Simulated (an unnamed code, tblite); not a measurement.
Cost and result up the ladder for Ru3(CO)9Te2 (Te₂Ru₃C₉O₉) (23 atoms). Total charge 0; singlet. Geometry: PBE-D4/def2-SVP.

```
atom   x (Å)   y (Å)   z (Å)
 Ru1  -0.342   0.185  -1.258
  C2  -2.154   0.605  -1.608
  O3  -3.258   0.810  -1.905
  C4  -0.098  -1.272  -2.440
  O5  -0.032  -2.134  -3.216
  C6   0.350   1.473  -2.448
  O7   0.753   2.254  -3.206
 Ru8   1.624  -1.424   0.152
  C9   2.411  -1.836   1.800
 O10   2.907  -2.080   2.820
 C11   1.463  -3.223  -0.454
 O12   1.383  -4.325  -0.802
 C13   3.214  -1.099  -0.847
 O14   4.177  -0.902  -1.460
Ru15  -1.209   1.226   1.310
 C16  -1.279   3.102   0.982
 O17  -1.323   4.241   0.774
 C18  -0.911   1.279   3.159
 O19  -0.716   1.322   4.302
 C20  -3.103   1.050   1.411
 O21  -4.254   0.950   1.500
Te22   1.395   1.241   0.571
Te23  -0.996  -1.443   0.866
```

The unnamed code on 2 threads of AMD EPYC 7R13 on a shared host and a share (18 GiB) of an NVIDIA H100 80GB HBM3. Times are rough, summed over both states, and most runs start from the orbitals of an earlier one. PBE0-D4/def2-TZVP serves as the yardstick here, not as an exact answer. The other state is a triplet.

In the def2 sets Ru, Te take a core potential; there is no spin–orbit coupling. The xTB rows come from tblite. Single mean-field runs in def2-TZVP are fitted with def2-universal-jkfit. HOMO above LUMO, or a gap near zero within one spin, warns that the state may not be the lowest or that an electron is smeared out.

xTB has no spin-polarisation term.

| level | functions | wall time |
| --- | --- | --- |
| GFN1-xTB | 117 | – |
| GFN2-xTB | 117 | – |
| PBE-D4/def2-TZVP (with forces) | 778 | 22 s |
| r2SCAN-D4/def2-TZVP | 778 | 24 s |
| PBE0-D4/def2-TZVP | 778 | 36 s |

(1) Estimate what each level gives for the vertical triplet (eV).

Answers

(1) 
```csv
level,vertical triplet (eV),difference from PBE0-D4/def2-TZVP (eV),remarks
GFN1-xTB,1.87,-0.34,–
GFN2-xTB,1.86,-0.35,–
PBE-D4/def2-TZVP (with forces),2.19,-0.02,gap within one spin near zero (triplet)
r2SCAN-D4/def2-TZVP,2.18,-0.03,–
PBE0-D4/def2-TZVP,2.21,0.00,–
```
